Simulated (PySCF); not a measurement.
Computed with TPSSh-D3(BJ)/def2-TZVP // BP86-D3(BJ)/def2-SVP in PySCF 2.14.0. All species are isolated molecules in the gas phase. One relaxed conformer stands for a flexible species; it need not be the lowest. 

Reference species: [W(OH)6] (neutral, multiplicity 1).

```
Item                                                            Value
------------------------------------------------------------  -------
charge on the central atom (Mulliken)                          1.49 e
mean distance from the central atom to its bonded neighbours  1.940 Å
```

Changed species: [W(OH)5(CH3)] (1 of 6 OH replaced by CH3; the reference has 0 of 6 OH replaced by CH3).

Predict the effect on the charge on the central atom (Mulliken) and mean distance from the central atom to its bonded neighbours.

the charge on the central atom (Mulliken) falls by 0.05 e, to 1.44 e; the mean distance from the central atom to its bonded neighbours goes up by 0.041 Å, to 1.981 Å.
